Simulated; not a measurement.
The sulfur ion S3+, configuration [Ne] 3s1.5 3p1.5 (fractional occupations, a model configuration). All-electron calculation, scalar-relativistic Kohn-Sham, SCAN, spin-polarised, spherical densities, finite nucleus; open shells are filled with parallel spins first; meta-GGA in the generalised Kohn-Sham scheme; Fermi nuclear charge, rms radius 3.2611 fm. Program: a radial shooting solver on a logarithmic mesh with Libxc functionals.

Normalised radial functions P(r) = r R(r), r in bohr:

```
   r/bohr * 3s up (the largest magnitude, 0.868, reaches the edge; | marks zero)
 0.006479                             | *
 0.009362                             |  *
  0.01342                             |   *
  0.01939                             |    *
  0.02801                             |      *
  0.04015                             |      *
  0.05801                             |      *
  0.08382                             |     *
   0.1201                             |*
   0.1736                       *     |
   0.2488                 *           |
   0.3595               *             |
   0.5194                        *    |
   0.7444                             |         *
    1.076                             |                        *
    1.554                             |                          *
    2.228                             |               *
    3.218                             |   *
    4.613                             *
    6.665                             *
```

3s up: eigenvalue -54.915 eV, 2 radial nodes at r = 0.129, 0.596 bohr, <r> = 1.52 bohr, 90 % of the charge inside 2.24 bohr.

The run behind this took 0.39 s of wall time on one thread (processor not recorded).
